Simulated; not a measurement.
The numbers below are computed, except where a source is named.
Question: The mean radii <r> (bohr) of the occupied orbitals of an atom or ion are listed with their occupations. Code: a radial shooting solver on a logarithmic mesh with Libxc functionals. Model: scalar-relativistic Kohn-Sham, PBE, spin-polarised, spherical densities, finite nucleus; Fermi nuclear charge, rms radius of each element as measured or else 0.836 A^(1/3) + 0.57 fm.

orbital  occ.      <r>
1s down     1  0.01280
1s up       1  0.01280
2s up       1  0.05371
2s down     1  0.05371
2p up       3  0.05065
2p down     3  0.05065
3s up       1   0.1387
3s down     1   0.1387
3p up       3   0.1439
3p down     3   0.1439
3d up       5   0.1312
3d down     5   0.1312
4s up       1   0.2989
4s down     1   0.2989
4p up       3   0.3237
4p down     3   0.3237
4d up       5   0.3350
4d down     5   0.3349
4f up       7   0.3272
4f down     7   0.3271
5s up       1   0.6119
5s down     1   0.6110
5p up       3   0.6883
5p down     3   0.6871
5d up       5   0.7908
5d down     5   0.7897
6s up       1    1.260
6s down     1    1.266
6p up       3    1.474
6p down     3    1.484
5f up       3    1.034

Name the element and its charge. Open shells, if any, are filled with parallel spins first.

Answer: Z = 96, curium, charge +7: Cm7+ in [Rn] 5f3. The 1s radius gives Z: for a bare nucleus <r> = (2 gamma + 1)/(2Z) with gamma = sqrt(1 - (Z/c)^2), 0.01264 bohr for Z = 96, and screening makes it slightly larger (0.01280 here). The occupations add up to 89, and the charge is Z minus that.

Run time: the run behind this took 0.34 s (wall time) on one thread (processor not recorded).
